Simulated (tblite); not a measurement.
Run record: tight-binding relaxation, `C=C[C@]1(F)C[Si@H](CCl)C1`.

Computed with GFN2-xTB geometry optimisation, gas phase (tblite 0.8.0). Start geometry: from a force field or distance geometry. The input is one job of a driver script: a line of settings, then coordinates in Å.

Command:
```bash
OMP_NUM_THREADS=1 python probes_run.py task.json out
```

Input:
```
{"job": {"kind": "relax", "xc": "GFN2-xTB", "basis": "xTB"}, "charge": 0, "multiplicity": 1}
C      2.789000     0.863300     0.336500
C      1.497100     0.699500     0.052000
C      0.893800    -0.650700     0.065400
F      1.873000    -1.612300     0.021400
C     -0.082700    -0.754300    -1.089600
Si    -1.533100    -0.677900     0.022700
C     -2.305900     0.961100     0.361100
Cl    -4.026100     1.015600    -0.057000
C     -0.082800    -0.926700     1.173200
H      3.467600     0.066600     0.585400
H      3.151300     1.899300     0.312000
H      0.887000     1.573900    -0.170600
H     -0.007400     0.108000    -1.778600
H     -0.028700    -1.690200    -1.684700
H     -2.492300    -1.758800    -0.054300
H     -2.257900     1.133900     1.473100
H     -1.724500     1.781800    -0.093300
H     -0.022300    -0.115900     1.943600
H     -0.005000    -1.906900     1.634800
```

Output:
```
step      E/eV     max force
  0    -785.69539    2.913
  1    -785.95871    1.199
  2    -786.02196    0.911
  3    -786.09870    0.646
  4    -786.16457    0.400
  5    -786.18253    0.312
  6    -786.19656    0.248
  7    -786.20566    0.163
  8    -786.21157    0.139
  9    -786.21510    0.156
... (115 lines left out)
125    -786.29966    0.022
126    -786.29980    0.020
127    -786.29991    0.023
128    -786.29997    0.020
129    -786.30002    0.018
130    -786.30006    0.020
131    -786.30012    0.020
132    -786.30017    0.013
133    -786.30020    0.012
134    -786.30022    0.009
```

«max force» is the largest atomic force in eV/Å.

From which step on does the largest force stay under 0.1 eV/Å, and how much energy is left to gain from there?

From step 64 (0.083 eV/Å), 19.6 meV above the end.

Main results: energy lowered by 13.9 kcal/mol over 134 steps; largest atomic force 0.009 eV/Å at the end.

Give the final coordinates.

0.417 Å rms from the input after alignment:
```
atom  x, y, z in Å
C1     2.9469    0.8208    0.1064
C2     1.6364    0.6851    0.1796
C3     0.9002   -0.6124    0.1005
F4     1.7966   -1.6598   -0.0398
C5    -0.1406   -0.6352   -1.0453
Si6   -1.5765   -0.7016    0.2108
C7    -2.5355    0.9378    0.4101
Cl8   -3.6528    1.0870   -0.9766
C9    -0.0243   -0.8505    1.3179
H10    3.5915   -0.0323   -0.0193
H11    3.4213    1.7851    0.1663
H12    0.9829    1.5381    0.3047
H13   -0.0549    0.2128   -1.7205
H14   -0.0195   -1.5390   -1.6372
H15   -2.5109   -1.8232    0.1502
H16   -3.1493    0.9626    1.3063
H17   -1.9034    1.8223    0.3972
H18    0.1402   -0.1411    2.1250
H19    0.1417   -1.8474    1.7170
```

How long does this job take on one thread, Arm Neoverse N1 (aarch64), shared host?

About 2.2 s.
Labels such as C1 count atoms from 1, the log's own numbers from 0.
